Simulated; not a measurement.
`CC([SiH3])C=N` and `CC([SiH3])BF` differ in one atom or group.

PBE0-D4/def2-TZVP geometries, multiplicity 1. Each molecule was computed in one conformer, which needn't be the lowest.

```csv
property,`CC([SiH3])C=N`
LUMO energy (B3LYP/def2-TZVPP) / eV,-0.58
LUMO energy (PBE0/def2-TZVPP) / eV,-0.34
LUMO energy (ωB97M-V/def2-TZVPP) / eV,1.74
HOMO–LUMO gap (ωB97M-V/def2-TZVPP) / eV,11.58
size of the dipole moment (ωB97M-V/def2-TZVPP) / D,2.55
HOMO–LUMO gap (PBE/def2-TZVPP) / eV,4.58
```

**Question.** Give the same properties after the change, and the shifts. (Best estimate.)

**Answer.** The program gave:
```tsv
property	`CC([SiH3])BF`	shift
LUMO energy (B3LYP/def2-TZVPP) / eV	-1.02	-0.44
LUMO energy (PBE0/def2-TZVPP) / eV	-0.79	-0.45
LUMO energy (ωB97M-V/def2-TZVPP) / eV	1.11	-0.63
HOMO–LUMO gap (ωB97M-V/def2-TZVPP) / eV	11.75	0.17
size of the dipole moment (ωB97M-V/def2-TZVPP) / D	1.42	-1.13
HOMO–LUMO gap (PBE/def2-TZVPP) / eV	5.30	0.72
```

With PBE0 the HOMO falls by 0.93 eV and the LUMO falls by 0.45 eV, so the gap widens by about 0.48 eV. PBE moves the HOMO by -1.06 eV and ωB97M-V by -0.80 eV. Dipoles are sizes alone; their direction can turn.

B3LYP here is the variant with VWN-RPA as its local correlation; programs differ in this.

Positive LUMOs are unbound, so they and the gaps depend on the basis.

Wall-clock times of runs on species here (13 to 14 atoms): PBE0-D4/def2-TZVPP single point (2 runs), 3.2 to 3.6 s each; B97M-V/def2-TZVPP single point, 6 s; PBE0-D4/def2-TZVP relaxation (2 runs), 30 to 36 s each; PBE0-D4/def2-TZVP vibrational analysis, 2.5 min. They ran on 4 threads of Arm Neoverse V1 or Intel Xeon 6975P-C. The hosts were shared, so the times are rough. The program was a development build.
